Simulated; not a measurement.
Consider the ligand exchange at the Si–N bond: `BN(C)[SiH2]N` + `[SiH3]S` → `N[SiH2]S[SiH3]` + `BNC`.

Program: an electronic-structure code. Geometries: PBE0-D4/def2-TZVP. ΔE: electronic, gas phase. CBS: MP2 limit from def2 TZ/QZ plus the TZ coupled-cluster correction, frozen cores. Functionals use def2-TZVPP. B3LYP here is the variant with VWN-RPA as its local correlation; programs differ in this. Each species was taken in one conformer, which may not be the lowest.

```csv
level,ΔE (kJ/mol),difference from CCSD(T)/CBS
PBE-D4,-34.2,-9.3
r2SCAN-D4,-29.2,-4.3
PBE0-D4,-32.8,-7.9
ωB97X-V,-24.6,0.3
ωB97M-V,-24.0,0.9
PBE,-35.0,-10.1
r2SCAN,-29.6,-4.7
PBE0,-33.5,-8.6
B3LYP,-26.0,-1.1
MP2/def2-TZVPP,-22.7,2.2
CCSD/def2-TZVPP,-19.0,5.9
CCSD(T)/def2-TZVPP,-19.8,5.1
HF/def2-QZVPP,-20.4,4.5
HF/CBS(def2),-20.3,4.6
MP2/CBS(def2),-27.8,-2.9
CCSD/CBS(def2),-24.1,0.8
CCSD(T)/CBS,-24.9,0
```

Largest T1 diagnostic among the species: 0.012.

CCSD(T)/CBS has its own doubt, a few kJ/mol and more with outer-core shells, so smaller differences from it don't rank the levels.

Wall times of runs on species here (6 to 14 atoms): PBE-D4/def2-TZVPP single point (4 runs), 0.9 to 2.9 s each; CCSD(T)/def2-TZVPP single point (4 runs), 8 s to 3.9 min each. They ran on 2 to 4 threads of Arm Neoverse V1 or Arm Neoverse V2 (where recorded). Some hosts were shared, so the times are rough. The program was a development build.
